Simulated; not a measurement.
Gas-phase electronic energies from the program, PBE0-D4/def2-TZVP geometries. CCSD(T)/CBS is the MP2 limit (def2-TZVPP, def2-QZVPP) plus CCSD(T) − MP2 in def2-TZVPP, frozen cores. DFT in def2-TZVPP. HSE06 is defined as in plane-wave codes. For Br outer-core shells are correlated without core-valence functions, which leaves a few kJ/mol of doubt a bond. Scalar relativity is left out up to krypton.

`CC1BOB1` + HBr → `CBr` + `B1CBO1`  (substitution at a C–C bond)

```
             level  ΔE (kcal/mol)  difference from CCSD(T)/CBS
         r2SCAN-D4            1.8                         -0.2
            B97M-V            2.2                          0.2
        r2SCAN0-D4            2.0                          0.0
            B2PLYP            1.0                         -1.0
               PBE            1.5                         -0.5
           r2SCAN0            1.8                         -0.2
             HSE06            1.8                         -0.2
SCS-MP2/def2-TZVPP            1.3                         -0.7
CCSD(T)/def2-TZVPP            2.0                          0.0
SCS-MP2/def2-QZVPP            1.3                         -0.7
       CCSD(T)/CBS            2.0                            0
```

Largest T1 diagnostic among the species: 0.014.

The D4 term adds +0.8 kcal/mol with B3LYP and +0.5 kcal/mol with PBE0; it sums over pairs of atoms, weighted by their polarisabilities, and B3LYP, whose exchange is more repulsive, gets the larger term. At CCSD(T), def2-SVP lies +4.5 kcal/mol from the extrapolated value and def2-TZVPP +0.1 kcal/mol. Leaving LDA and LC-ωPBE aside and taking each functional with its dispersion term where it has one, the values spread over 1.3 kcal/mol, from B2PLYP to PBE0-D4. LDA lies +2.7 kcal/mol from PBE without D4.

B3LYP here is the variant with VWN-RPA as its local correlation; programs differ in this.

CCSD(T)/CBS has its own doubt, a few kJ/mol and more with outer-core shells, so smaller differences from it don't rank the levels.

Wall times of runs on species here (2 to 11 atoms): CCSD(T)/def2-SVP single point (4 runs), 0.45 to 5.5 s each; LC-wPBE/def2-TZVPP single point (3 runs), 0.55 to 3.2 s each; r2SCAN-D4/def2-TZVPP single point (4 runs), 1.1 to 5.5 s each; CCSD(T)/def2-QZVPP single point, 6.5 s; MP2/def2-QZVPP single point (3 runs), 9.5 to 32 s each; PBE0-D4/def2-TZVP vibrational analysis (4 runs), 3.5 s to 3 min each. They ran on 2 threads of various AMD EPYC, Arm Neoverse and Intel Xeon processors (where recorded). Some hosts were shared, and the program was a development build.
